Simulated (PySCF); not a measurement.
C₂H₈AlFO, neutral, multiplicity 1.

```xyz
13

Al     0.2693    -1.2473    -0.1169
H      1.6358    -1.5844     0.6265
H      0.1218    -1.4465    -1.6938
F     -1.1675    -1.4810     0.7566
C      1.3584     1.4631    -0.4890
O      0.2602     0.7217     0.0340
C     -0.9979     1.4031     0.0295
H      1.4779     2.3958     0.0840
H      2.2544     0.8394    -0.3689
H      1.1956     1.6897    -1.5556
H     -1.2877     1.6519    -1.0049
H     -0.9157     2.3194     0.6344
H     -1.7203     0.7082     0.4736
```
Charge 0, spin multiplicity 1.

The structure is a stationary point at ωB97X-D3(BJ)/def2-SVP. The structure was generated by enumeration; whether it is a known compound was not checked.

Level of theory: PBE/pcSseg-1 in PySCF. Non-relativistic, no solvent.

Problem. Give the absolute GIAO shielding of each atom: isotropic value and principal components (ppm). (The exact figures need the calculation; the answer reports its results.)

Solution. 
| atom | σ(iso) | σ11 | σ22 | σ33 | span |
|---|---|---|---|---|---|
| Al1 | 425.4 | 369.0 | 413.2 | 494.0 | 125.0 |
| H2 | 27.1 | 23.9 | 25.2 | 32.1 | 8.2 |
| H3 | 27.1 | 24.1 | 25.2 | 32.1 | 8.1 |
| F4 | 349.0 | 276.2 | 376.6 | 394.1 | 117.8 |
| C5 | 119.2 | 85.0 | 92.4 | 180.2 | 95.2 |
| O6 | 316.1 | 274.8 | 323.1 | 350.6 | 75.8 |
| C7 | 117.6 | 84.3 | 89.9 | 178.7 | 94.3 |
| H8 | 27.9 | 24.4 | 25.4 | 33.9 | 9.5 |
| H9 | 27.0 | 23.1 | 25.3 | 32.8 | 9.7 |
| H10 | 27.9 | 24.5 | 25.6 | 33.7 | 9.2 |
| H11 | 28.1 | 24.8 | 25.5 | 33.9 | 9.1 |
| H12 | 28.0 | 24.6 | 25.6 | 33.8 | 9.2 |
| H13 | 26.1 | 20.8 | 27.1 | 30.5 | 9.8 |
